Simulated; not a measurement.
Neutral copernicium, 112 electrons, occupied as [Hg] 5f14 6p5 6d10 7s2 7p1 (a chosen configuration; the ground configuration is not known).

Method: scalar-relativistic Kohn-Sham, BLYP, spin-unpolarised, spherical densities, point nucleus; computed with a radial shooting solver on a logarithmic mesh with Libxc functionals.

Energy parts (hartree):
part                        energy
total                  -47069.6708
kinetic                 63578.0044
electron-nucleus      -126661.4372
Hartree                 16700.1023
exchange-correlation     -686.3404

Orbitals (lengths in bohr, moments of r in powers of bohr; <r^-3> diverges for s and p1/2):
| orbital | occ. | eigenvalue (hartree) | <1/r> | <r^-3> |
|---|---|---|---|---|
| 1s | 2 | -7122.796 | 192.6 | - |
| 2s | 2 | -1450.781 | 45.24 | - |
| 2p | 6 | -1080.034 | 31.38 | 116500 |
| 3s | 2 | -388.4519 | 16.00 | - |
| 3p | 6 | -289.8035 | 12.28 | 30690 |
| 3d | 10 | -231.8878 | 11.04 | 2680 |
| 4s | 2 | -110.8916 | 6.961 | - |
| 4p | 6 | -79.08204 | 5.580 | 8907 |
| 4d | 10 | -57.05187 | 4.989 | 733.6 |
| 4f | 14 | -36.59384 | 4.628 | 172.1 |
| 5s | 2 | -28.79876 | 3.288 | - |
| 5p | 6 | -18.24789 | 2.658 | 2544 |
| 5d | 10 | -10.23560 | 2.269 | 184.8 |
| 5f | 14 | -2.90946 | 1.832 | 31.50 |
| 6s | 2 | -5.29141 | 1.494 | - |
| 6p | 5 | -2.45552 | 1.139 | 512.7 |
| 6d | 10 | -0.45075 | 0.7775 | 21.50 |
| 7s | 2 | -0.45030 | 0.5487 | - |
| 7p | 1 | -0.07955 | 0.3060 | 27.25 |

The highest occupied level is 7p at -2.165 eV. Summed over all electrons, <r^2> = 91.29 bohr^2, which gives a Langevin (diamagnetic) susceptibility term of -72.3 x 10^-6 cm^3/mol.

Timing: the calculation behind this needed 0.24 s of wall time on one thread (processor not recorded).
